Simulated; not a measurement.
## Two structures, one formula

Two relaxed structures of C2HOSi, doublet (PBE0-D4/def2-TZVP; forces vanish, vibrations not checked).

A:

```tsv
atom	x (Å)	y (Å)	z (Å)
C1	-0.3077	0.4539	-0.1486
Si2	-1.6286	-0.1218	0.9779
C3	0.6750	-0.4304	-0.0692
O4	1.5037	-1.2263	0.0329
H5	-0.2424	1.3246	-0.7930
```

B:

| atom | x (Å) | y (Å) | z (Å) |
| --- | --- | --- | --- |
| C1 | -0.5292 | -0.0365 | 0.4038 |
| Si2 | -2.0846 | 0.6168 | 0.9626 |
| C3 | 0.5332 | -0.5056 | 0.0018 |
| O4 | 1.7003 | -0.9164 | -0.3479 |
| H5 | 1.6399 | -1.6414 | -0.9866 |

Program: an electronic-structure code. Basis: def2-TZVPP. Cores are frozen in the correlated methods; orbitals are unrestricted. B3LYP uses VWN-RPA correlation.

Task: Which structure is lower at CCSD(T), and by how much? (Judge from chemistry; the value comes from the calculation.)

Result: By the calculation: A, by 144.2 kJ/mol (electronic energy, against the other). By their contacts, A is C₂HOSi ([O][C][CH][Si]) and B is C₂HOSi ([OH][C][C][Si]).

All methods give the same order:

```json
{"method": "PBE-D4", "E(B) − E(A) (kJ/mol)": "158.6"}
{"method": "r2SCAN-D4", "E(B) − E(A) (kJ/mol)": "159.3"}
{"method": "PBE0-D4", "E(B) − E(A) (kJ/mol)": "153.2"}
{"method": "B3LYP-D4", "E(B) − E(A) (kJ/mol)": "148.9"}
{"method": "wB97M-V", "E(B) − E(A) (kJ/mol)": "147.0"}
{"method": "HF", "E(B) − E(A) (kJ/mol)": "137.0"}
{"method": "MP2", "E(B) − E(A) (kJ/mol)": "159.8"}
{"method": "CCSD", "E(B) − E(A) (kJ/mol)": "139.3"}
{"method": "CCSD(T)", "E(B) − E(A) (kJ/mol)": "144.2"}
```

The T1 diagnostic stays at or below 0.026. ⟨S²⟩ of the unrestricted Hartree–Fock references: 0.78 to 0.84 (a pure state has 0.75). The unrestricted reference is spin-contaminated, which hurts MP2 most.

Labels in which every atom is bracketed show which atoms are joined, not bond orders.

For scale, one of the runs: CCSD(T)/def2-TZVPP, 149 basis functions, launched by `dft run in.yaml --threads 2 --pin off --events-out ev --progress --plain --max-ram 4352MiB`. The run took 51 s on 2 CPU threads of an AMD EPYC 7R43 (shared host), with 2.2 GiB of host memory at its peak.
